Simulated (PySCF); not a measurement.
Job file and geometry (Å, from PBE0-D3(BJ)/def2-SVP) of an NMR shielding run on `[CH3][Mo]([CH3])([CH3])([CH3])=[O]`, C4H12MoO, PySCF, GIAO PBE0/pcSseg-1 Mo:def2-TZVP NMR shielding, core potentials past Kr, else non-relativistic, gas phase; density fitting, a coarse starting grid and PySCF grid level 2 are the driver's defaults:

```
$ OMP_NUM_THREADS=1 python probes_run.py task.json out

{"job": {"kind": "nmr", "xc": "PBE0", "basis": {"default": "pcSseg-1", "Mo": "def2-TZVP"}}, "charge": 0, "multiplicity": 1}
Mo    -0.170687     0.173091     0.621030
O      0.025077    -0.025666     2.256266
C      1.866263    -0.048963    -0.117414
H      2.461945     0.788798     0.274426
H      1.861787     0.003538    -1.217059
H      2.333687    -0.991610     0.189357
C      0.247830     2.116026    -0.078521
H      0.456196     2.206749    -1.155006
H      1.024574     2.643562     0.492896
H     -0.723513     2.610593     0.148475
C     -2.117660    -0.230512    -0.055894
H     -2.548915     0.790474     0.061544
H     -2.673377    -0.902137     0.614462
H     -2.238834    -0.559155    -1.097814
C      0.012516    -1.872969    -0.117606
H     -0.908243    -2.433075     0.099465
H      0.856221    -2.381563     0.364787
H      0.178794    -1.870230    -1.205675
```

Q: What does the program print?

A: 
```
coarse grid: 63736 points
cycle   1  E = -302.4545863057  dE = -6.609e+00  |g| = 1.083e+00  |ddm| = 5.023e+00
cycle   2  E = -301.4439242837  dE =  1.011e+00  |g| = 2.452e+00  |ddm| = 2.465e+00
cycle   3  E = -302.5737085683  dE = -1.130e+00  |g| = 8.719e-01  |ddm| = 1.637e+00
cycle   4  E = -302.7357945342  dE = -1.621e-01  |g| = 1.781e-01  |ddm| = 8.475e-01
cycle   5  E = -302.7354518733  dE =  3.427e-04  |g| = 1.828e-01  |ddm| = 2.752e-01
cycle   6  E = -302.7433945068  dE = -7.943e-03  |g| = 2.120e-02  |ddm| = 1.409e-01
cycle   7  E = -302.7434697630  dE = -7.526e-05  |g| = 1.050e-02  |ddm| = 1.930e-02
cycle   8  E = -302.7434966485  dE = -2.689e-05  |g| = 1.381e-03  |ddm| = 9.122e-03
cycle   9  E = -302.7434971405  dE = -4.920e-07  |g| = 4.984e-04  |ddm| = 1.627e-03
final grid: 134912 points
cycle  10  E = -302.7434327351  dE =  6.206e-08  |g| = 1.481e-03  |ddm| = 3.538e-03
cycle  11  E = -302.7434282449  dE =  4.490e-06  |g| = 5.133e-03  |ddm| = 3.370e-03
cycle  12  E = -302.7434331491  dE = -4.904e-06  |g| = 1.399e-04  |ddm| = 2.616e-03
cycle  13  E = -302.7434331531  dE = -3.986e-09  |g| = 4.451e-05  |ddm| = 1.412e-04
cycle  14  E = -302.7434331535  dE = -4.197e-10  |g| = 2.654e-05  |ddm| = 5.447e-05
converged SCF energy = -302.7434331535

GIAO shielding tensors (ppm)
atom      isotropic    diamagn.    paramagn.     s11        s22        s33       span
  0 Mo         nan         nan         nan        nan        nan        nan        nan
  1 O     -575.646     406.204    -981.850  -1078.785   -704.206     56.053   1134.837
  2 C      143.112     247.857    -104.745    123.647    141.072    164.617     40.970
  3 H       29.677      30.785      -1.108     26.198     29.613     33.219      7.021
  4 H       29.496      30.799      -1.303     25.516     30.668     32.304      6.788
  5 H       30.192      31.109      -0.917     25.515     31.515     33.545      8.030
  6 C      124.469     254.038    -129.570     49.389    144.327    179.691    130.302
  7 H       28.881      30.989      -2.107     27.232     28.142     31.270      4.038
  8 H       28.672      30.206      -1.534     25.880     29.460     30.677      4.797
  9 H       31.421      30.669       0.752     26.199     32.302     35.761      9.561
 10 C      122.125     254.497    -132.372     40.826    145.307    180.242    139.417
 11 H       31.717      30.855       0.861     25.993     32.839     36.318     10.326
 12 H       28.268      30.157      -1.889     25.493     29.097     30.214      4.721
 13 H       28.707      31.107      -2.400     27.016     28.017     31.088      4.072
 14 C      146.941     247.858    -100.917    129.780    145.443    165.599     35.820
 15 H       29.951      30.936      -0.985     26.575     29.649     33.628      7.053
 16 H       30.299      31.010      -0.710     25.649     31.052     34.197      8.548
 17 H       29.533      30.755      -1.222     25.368     31.164     32.067      6.699
```

Q: Turn these shieldings into chemical shifts. Scale: $^{17}$O (334.56 ppm) vs H2O; $^{13}$C (184.41 ppm) and $^{1}$H (31.27 ppm) vs TMS (reference shieldings calculated alike).

A: Averaging equivalent atoms: O 1: 910.2; C 2/6/10/14: 50.2; H 3/4/5/7/8/9/11/12/13/15/16/17: 1.53 ppm. No reference was computed at this level for Mo. Unscaled 17O shifts of doubly bonded oxygen tend to come out too high, by tens of ppm or more. Experimental scales use liquid or dissolved standards, which lie at an offset from isolated H2O (liquid H2O: subtract about 36 ppm).

Mo is described by an effective core potential, so it has no shielding of its own here; spin–orbit effects on the atoms bonded to it, which can be large, are absent, and the values of these neighbours are rough. The averaged C atoms aren't alike in the static structure (σ from 122 to 147 ppm); the average presumes fast exchange among these sites.

Size and cost of the density-fitted run: 185 basis functions, 100 s wall time on 1 thread of an Intel Xeon, shared host; peak memory 1.4 GiB.
